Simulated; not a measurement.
The numbers below are computed, except where a source is named.
Exchange energies: the exact (Fock) value of the Kohn-Sham orbitals and density-functional approximations, as 100 (|E| - |E exact|)/|E exact|, negative where the magnitude is too small. Species: Mc [Rn] 5f14 6d10 7s2 7p3; Yb+ [Xe] 4f14 6s1. Level of theory: non-relativistic Kohn-Sham, exchange-only PBE, spin-polarised, spherical densities, point nucleus (a radial shooting solver on a logarithmic mesh with Libxc functionals). Every spin shell is full or empty, so the densities are truly spherical. Functionals are evaluated on that one density, not self-consistently.

\begin{tabular}{lrr}
functional & Mc & Yb+ \\ \hline
exact (hartree) & -620.386 & -275.641 \\
LDA & -3.26 & -3.79 \\
PBE & -0.36 & -0.08 \\
PBEsol & -1.58 & -1.64 \\
PW91 & 0.00 & +0.32 \\
PW86 & -0.54 & -0.05 \\
B86b & -0.07 & +0.29 \\
SCAN & -0.08 & +0.29 \\
r2SCAN & -0.29 & +0.05 \\
TASK & -1.61 & -1.78 \\
\end{tabular}

Timing: of two timed runs behind this, the shorter took 0.44 s of wall time and the longer 0.56 s, on one thread (processor not recorded).
